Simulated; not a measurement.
Values are calculated unless marked as measured or tabulated.
All-electron atom: Cf XXXVII in [Kr] 4d10 4f14 5s2.

Code: a radial shooting solver on a logarithmic mesh with Libxc functionals. Model: non-relativistic Kohn-Sham, exchange-only r2SCAN, spin-polarised, spherical densities, point nucleus; meta-GGA in the generalised Kohn-Sham scheme; relativity is left out, which matters for an element this heavy.

Energy parts (hartree):
| part | energy |
|---|---|
| total | -29201.9417 |
| kinetic | 29201.9417 |
| electron-nucleus | -66536.8822 |
| Hartree | 8566.1847 |
| exchange | -433.1859 |

Orbitals (lengths in bohr, moments of r in powers of bohr; r(90%) holds 90 % of the orbital's charge):
orbital	occ.	eigenvalue (hartree)	r(90%)
1s	2	-4256.499	0.0274
2s	2	-783.8933	0.0985
2p	6	-761.2223	0.0874
3s	2	-232.4616	0.231
3p	6	-221.2600	0.224
3d	10	-200.4102	0.200
4s	2	-89.65067	0.469
4p	6	-84.29606	0.471
4d	10	-74.33406	0.471
4f	14	-60.58163	0.455
5s	2	-45.98129	0.842
5p	0	-43.55690	0.857
5d	0	-39.15580	0.886
5f	0	-33.48233	0.924
6s	0	-27.67547	1.29

The highest occupied level is 5s at -1251.2 eV. The density falls to 0.001 e/bohr^3 at r = 1.27 bohr. Virial ratio -V/T = 2.00000.

Run time: the run behind this took 0.17 s on one thread (processor not recorded).
